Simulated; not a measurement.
Reaction (formal exchange of groups at the Si–N bond): `[SiH3]NC(Cl)=[Se]` + `[F][SbH][F]` → `[F][Sb]([F])[SiH3]` + `NC(Cl)=[Se]`

Computed with an electronic-structure code on PBE0-D4/def2-TZVP structures; ΔE is electronic, products minus reactants. CBS: MP2 limit from def2 TZ/QZ plus the TZ coupled-cluster correction, frozen cores. DFT in def2-TZVPP. B3LYP here is the variant with VWN-RPA as its local correlation; programs differ in this. HSE06 is defined as in plane-wave codes. def2 core potentials past Kr. For Sb, Se outer-core shells are correlated without core-valence functions, which leaves a few kJ/mol of doubt a bond. Scalar relativity is left out up to krypton. Each species was taken in one conformer, which may not be the lowest.

Question: Is it downhill or uphill in electronic energy at CCSD(T)/CBS, and by how much? (Best estimate.)

Answer: the program gave: Uphill: ΔE = +26.9 kJ/mol.

Question: What do these levels give: r2SCAN-D4, B97M-V, B3LYP-D4, r2SCAN0-D4, HSE06-D4, BHLYP-D4, PBE, BLYP, r2SCAN, CAM-B3LYP, HF/def2-TZVPP, HF/CBS(def2)? (An estimate is asked.)

Answer: the program gave: r2SCAN-D4 19.4, B97M-V 27.7, B3LYP-D4 22.0, r2SCAN0-D4 21.4, HSE06-D4 13.6, BHLYP-D4 27.2, PBE 5.7, BLYP 12.6, r2SCAN 18.5, CAM-B3LYP 24.1, HF/def2-TZVPP 31.6, HF/CBS(def2) 32.4 kJ/mol.

Largest T1 diagnostic among the species: 0.016.

From PBE to PBE0 (25 % exact exchange), in def2-TZVPP and without D4, ΔE moves by +5.7 kJ/mol. At CCSD(T), def2-SVP lies +3.3 kJ/mol from the extrapolated value and def2-TZVPP +6.4 kJ/mol.

Wall times of runs on species here (4 to 9 atoms): PBE0-D4/def2-TZVPP single point (4 runs), 1.6 to 5.5 s each; B3LYP-D4/def2-TZVPP single point (4 runs), 2.3 to 8 s each; B97M-V/def2-TZVPP single point (4 runs), 4.1 to 9.5 s each; PBE0-D4/def2-TZVP vibrational analysis (4 runs), 24 s to 2.8 min each. They ran on 2 to 4 threads of various AMD EPYC and Arm Neoverse processors (where recorded). Some hosts were shared, and the program was a development build.
